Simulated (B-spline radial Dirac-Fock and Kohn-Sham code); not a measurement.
**Auger decay of the 3d3/2 hole in Th⁺**

System: the Th⁺ ion, configuration [Rn] 6d1 7s2.

Input file task.json (cfg lists n, l and occupation; rrms is the nuclear radius in fm):

```json
{"items": [{
  "Z": 90,
  "q": 1,
  "cfg": [[1, 0, 2], [2, 0, 2], [2, 1, 6], [3, 0, 2], [3, 1, 6], [3, 2, 10], [4, 0, 2], [4, 1, 6], [4, 2, 10], [4, 3, 14], [5, 0, 2], [5, 1, 6], [5, 2, 10], [6, 0, 2], [6, 1, 6], [6, 2, 1], [7, 0, 2]],
  "A": 232,
  "rrms": 5.7848,
  "do": ["binding", "quiet", "decay"],
  "holes": ["K", "L1", "L2", "L3", "M1", "M2", "M3", "M4", "M5", "N1", "N2", "N3", "N4", "N5", "N6", "N7"]
}]}
```

Run with: `python xray_run.py task.json out`

Model: one-electron (LDA, Dirac) transition rates at Dirac-Fock energies. Program: a B-spline atomic structure program. Kinetic energies are configuration averages from the vacuum level; the two-hole energies are estimated from single-hole states.

```
transition  kinetic energy (eV)  width (meV)  share (%)
   M4-M5O4                26.04          182        5.4
   M4-N1N4               1383.2          101        3.0
   M4-N2N4               1546.1         91.1        2.7
   M4-N3N4               1746.5          176        5.3
   M4-N1N6               1755.9         56.1        1.7
   M4-N2N6               1916.0         40.5        1.2
   M4-N4N4               2001.1          164        4.9
   M4-N4N5               2038.5          323        9.6
   M4-N4N6               2377.7          201        6.0
   M4-N4N7               2383.7          237        7.1
   M4-N5N6               2412.6          236        7.1
   M4-N4O4               2642.7         50.7        1.5
   M4-N4O5               2649.5         58.0        1.7
   M4-N6N6               2749.0          233        6.9
   M4-N6N7               2757.3          668       20.0
   M4-N6O5               3023.7         40.4        1.2
```

The listed channels hold 85 % of the non-radiative rate. Summed by principal shells, of 3.35 eV in all: MNN 79.3 %, MNO 12.5 %, MMO 6.2 %, MNP 0.8 %, MOO 0.7 %, MMP 0.4 %.

Values without a named source are computed, but for edge energies of neutral atoms, which are taken from tables.
